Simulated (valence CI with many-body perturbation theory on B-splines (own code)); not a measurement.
## Level structure of Db¹⁰⁰⁺

Level of theory: configuration interaction combined with many-body perturbation theory (CI+MBPT): three valence electrons over a frozen Dirac-Fock core [He], radial functions for each j: 11 s, 11 p, 9 d, 7 f, 5 g, 2 h, 1 i, with the one-electron correlation potential Σ1, the two-electron term Σ2, the three-electron term Σ3, Breit, model QED; selected CI, second order for the rest (own B-spline code, finite nucleus).

No measured spectrum was set against this ion. As an estimate, large intervals hold to a few tenths of a per cent, small ones and those within an open d or f shell to about a per cent.

Levels 46 to 90 of 90, with energies above the lowest level, (2s^2 2p1/2) J=1/2. "Leading %" is the weight of the configuration and term that name the level; weights of strongly mixed levels are sums over their largest components and can fall short. In the jj column 3d3/2^4 stands for four electrons in 3d with j = 3/2. Lifetimes count E1, E2, E3, M1 and M2 decay at the calculated energies, and are blank where another channel may lead or the interval is too uncertain; long ones can be off by a factor of two.

```
No.  Configuration  Term    J  E (eV)  Leading %   Second component      g  Lifetime                 Leading jj
 46       2s 2p 3p    2D  5/2   34228         44   38 % 2s 2p 3p 4D  1.255    377 as     2s 2p3/2 3p1/2 (100 %)
 47       2s 2p 3s   2P°  1/2   34229         89  11 % 2s 2p 3s 4P°  0.808    344 as        2s 2p3/2 3s (100 %)
 48       2s 2p 3p    4P  3/2   34234         45   28 % 2s 2p 3p 4S  1.574    942 as     2s 2p3/2 3p1/2 (100 %)
 49       2s 2p 3s   2P°  3/2   34248         83  17 % 2s 2p 3s 4P°  1.341    621 as        2s 2p3/2 3s (100 %)
 50         2s2 4s    2S  1/2   34344         87    5 % 2s 2p 3p 2P  1.892    420 as             2s^2 4s (87 %)
 51       2s 2p 3p    2D  3/2   34380         60   19 % 2s 2p 3p 2P  0.936    453 as      2s 2p3/2 3p1/2 (99 %)
 52       2s 2p 3p    2P  1/2   34384         40   19 % 2s 2p 3p 2S  1.335    490 as      2s 2p3/2 3p1/2 (87 %)
 53         2s2 4p   2P°  1/2   34408         98                     0.640   1.63 fs          2s^2 4p1/2 (98 %)
 54         2p2 3s    4P  3/2   34570         88      9 % 2p2 3s 2P  1.614    739 as     2p1/2 2p3/2 3s (100 %)
 55         2p2 3s    2D  5/2   34582         66     34 % 2p2 3s 4P  1.256    679 as     2p1/2 2p3/2 3s (100 %)
 56         2p2 3s    2P  1/2   34586         65     33 % 2p2 3s 4P  1.259    388 as      2p1/2 2p3/2 3s (98 %)
 57         2p2 3s    2D  3/2   34596         63     35 % 2p2 3s 2P  0.898    405 as      2p1/2 2p3/2 3s (99 %)
 58       2s 2p 4s   4P°  1/2   34657         51    19 % 2p2 3p 4P°  2.064    282 as         2s 2p1/2 4s (62 %)
 59         2p2 3p   4D°  3/2   34671         48    22 % 2p2 3p 2D°  1.104    210 as   2p1/2 2p3/2 3p1/2 (93 %)
 60         2p2 3p   4P°  1/2   34678         30  28 % 2s 2p 4s 4P°  1.850    461 as   2p1/2 2p3/2 3p1/2 (62 %)
 61         2p2 3p   2F°  5/2   34680         51    30 % 2p2 3p 2D°  0.989    221 as  2p1/2 2p3/2 3p1/2 (100 %)
 62       2s 2p 4s   4P°  3/2   34704         52  40 % 2s 2p 4s 2P°  1.446    899 as         2s 2p1/2 4s (93 %)
 63       2s 2p 4p    4D  1/2   34715         68   21 % 2s 2p 4p 2P  0.325    859 as     2s 2p1/2 4p1/2 (100 %)
 64       2s 2p 4s   2P°  1/2   34719         89  10 % 2s 2p 4s 4P°  0.734    958 as         2s 2p1/2 4s (99 %)
 65       2s 2p 4p    4D  3/2   34752         38   36 % 2s 2p 4p 2D  1.027    600 as     2s 2p1/2 4p1/2 (100 %)
 66       2s 2p 4p    4P  1/2   34777         42   31 % 2s 2p 4p 2S  1.731    885 as     2s 2p1/2 4p1/2 (100 %)
 67         2p2 3p   2P°  3/2   34788         43    23 % 2p2 3p 2D°  1.258    231 as   2p1/2 2p3/2 3p1/2 (99 %)
 68         2p2 4s    4P  1/2   35222         44     32 % 2p2 4s 2S  1.976    922 as          2p1/2^2 4s (98 %)
 69         2p2 4p   2P°  1/2   35267         48    37 % 2p2 4p 4D°  0.639    434 as       2p1/2^2 4p1/2 (98 %)
 70         2s2 4p   2P°  3/2   35389         98                     1.315   4.44 fs          2s^2 4p3/2 (98 %)
 71         2s2 4d    2D  3/2   35421         98                     0.780    274 as          2s^2 4d3/2 (98 %)
 72         2s2 4d    2D  5/2   35645         98                     1.183    338 as          2s^2 4d5/2 (98 %)
 73         2s2 4f   2F°  5/2   35659         98                     0.839    636 as          2s^2 4f5/2 (98 %)
 74       2s 2p 4p    4P  3/2   35704         31   27 % 2s 2p 4p 4D  1.365   1.98 fs     2s 2p1/2 4p3/2 (100 %)
 75       2s 2p 4d   4F°  3/2   35731         57  16 % 2s 2p 4d 2D°  0.687    539 as     2s 2p1/2 4d3/2 (100 %)
 76       2s 2p 4p    2D  5/2   35744         43   40 % 2s 2p 4p 4D  1.277   4.42 fs     2s 2p1/2 4p3/2 (100 %)
 77       2s 2p 4p    2D  3/2   35746         40   27 % 2s 2p 4p 2P  1.240   1.18 fs     2s 2p1/2 4p3/2 (100 %)
 78       2s 2p 4p    2P  1/2   35747         45   22 % 2s 2p 4p 2S  1.377    856 as     2s 2p1/2 4p3/2 (100 %)
 79         2s2 4f   2F°  7/2   35763         98                     1.126    677 as          2s^2 4f7/2 (98 %)
 80       2s 2p 4d   2F°  5/2   35769         39  35 % 2s 2p 4d 4F°  0.959   1.03 fs     2s 2p1/2 4d3/2 (100 %)
 81       2s 2p 4d   2D°  3/2   35777         28  22 % 2s 2p 4d 2P°  0.995    270 as     2s 2p1/2 4d3/2 (100 %)
 82       2s 2p 4d   4D°  1/2   35780         51  43 % 2s 2p 4d 2P°  0.486    223 as     2s 2p1/2 4d3/2 (100 %)
 83       2s 2p 4d   4D°  5/2   35958         28  25 % 2s 2p 4d 4P°  1.230    346 as     2s 2p1/2 4d5/2 (100 %)
 84       2s 2p 4f    4G  5/2   35969         42   19 % 2s 2p 4f 4F  0.843    639 as     2s 2p1/2 4f5/2 (100 %)
 85       2s 2p 4d   2F°  7/2   35995         44  34 % 2s 2p 4d 4F°  1.194    357 as     2s 2p1/2 4d5/2 (100 %)
 86       2s 2p 4d   2F°  5/2   36001         36  30 % 2s 2p 4d 2D°  1.137    345 as     2s 2p1/2 4d5/2 (100 %)
 87       2s 2p 4d   2P°  3/2   36004         40  29 % 2s 2p 4d 2D°  1.163    338 as     2s 2p1/2 4d5/2 (100 %)
 88       2s 2p 4f    2G  7/2   36008         42   31 % 2s 2p 4f 4G  0.948    653 as     2s 2p1/2 4f5/2 (100 %)
 89       2s 2p 4f    4G  5/2   36010         32   31 % 2s 2p 4f 2F  0.879    633 as     2s 2p1/2 4f5/2 (100 %)
 90       2s 2p 4f    4F  3/2   36012         45   44 % 2s 2p 4f 2D  0.686    621 as     2s 2p1/2 4f5/2 (100 %)
```

Run time: the run behind this took 1.7 min (wall time) on one thread of Arm Neoverse V1. The host was shared with other jobs.
